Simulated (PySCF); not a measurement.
# Radial density of Ra⁺ (radium, charge +1)

r2SCAN, [Rn] 6d1, 2D determinant (an excited configuration). All numbers are calculated (PySCF 2.14, scalar relativity by spin-free X2C-1e, in aug-cc-pVTZ-X2C (10s9p7d4f, 100 functions)).

| r (bohr) | 4πr²ρ (e/bohr) | 4πr²(ρα − ρβ) |
| --- | --- | --- |
| 0.0181 | 109.6 | -0.0006 |
| 0.0305 | 143.4 | -0.0005 |
| 0.0513 | 165.7 | 0.0037 |
| 0.0863 | 135.1 | 0.0091 |
| 0.145 | 153.0 | 0.0004 |
| 0.244 | 98.42 | 0.0118 |
| 0.410 | 86.21 | 0.0026 |
| 0.690 | 34.31 | 0.0392 |
| 1.16 | 14.71 | -0.0069 |
| 1.95 | 5.897 | 0.1541 |
| 3.29 | 1.064 | 0.3203 |
| 5.53 | 0.09941 | 0.0929 |
| 9.30 | 0.002514 | 0.0025 |

Densities and radii are taken from the X2C orbitals without a picture-change correction, which distorts them close to the nucleus.

Spin-orbit coupling, absent here, splits the open shell strongly.

Question: Where is the radial spin density 4πr²(ρα − ρβ) most negative, and why is it negative at all?

Answer: Around r = 1.16 bohr, down to -0.0069 e/bohr: exchange with the open shell polarises the paired shells in an unrestricted calculation.
